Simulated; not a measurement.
H4GeN2, SMILES `[NH2][Ge][NH2]` (excited triplet) (charge 0, multiplicity 3). This triplet is an excited state, 2.50 eV above the relaxed singlet at the level frozen-core CCSD(T)/cc-pVTZ.

Cartesian coordinates (Å):
```xyz
7

N     -1.5662    -0.0257    -0.2309
Ge     0.0008    -0.0165     0.7825
N      1.5657     0.0354    -0.2329
H     -2.1538     0.7814    -0.0609
H     -2.1215    -0.8618    -0.0958
H      2.1212     0.8652    -0.0641
H      2.1538    -0.7780    -0.0979
```
Charge 0, spin multiplicity 3.

Question: Give the natural occupations of the active orbitals, the CASSCF energy and the corrected energy for frozen-core SC-NEVPT2@CASSCF(6e,6o)/cc-pVTZ // PBE0-D3(BJ)/def2-TZVP.

Answer: 
```json
{
 "natural_occupations": "1.98, 1.97, 1.00, 1.00, 0.02, 0.02",
 "CASSCF energy": "-2186.6692 Ha",
 "corrected_energy": "-2187.2204 Ha"
}
```
